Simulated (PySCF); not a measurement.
Sn (SMILES [Sn+]), charge +1, doublet (core potentials on Sn).

The PySCF input:
```python
from pyscf import gto, scf, dft

mol = gto.Mole()
mol.atom = '''
    Sn    0.000000    0.000000    0.000000
'''
mol.basis = 'def2-tzvp'
mol.ecp = {'Sn': 'def2-tzvp'}
mol.charge = 1
mol.spin = 1
mol.verbose = 4
mol.build()

mf = dft.UKS(mol)
mf.xc = 'b3lyp5'
mf = mf.density_fit(auxbasis='def2-universal-jkfit')
mf.kernel()
```

Task: Estimate the HOMO energy that DF-B3LYP5/def2-TZVP (PySCF) returns for this input.

Result: -11.29 eV

Task: What is the computed <S^2> (DF-B3LYP5/def2-TZVP)?

Result: 0.752

Task: Give the number of basis functions at the level DF-B3LYP5/def2-TZVP.

Result: 50

These values belong to the state on which the SCF converged, which isn't shown to be the lowest.
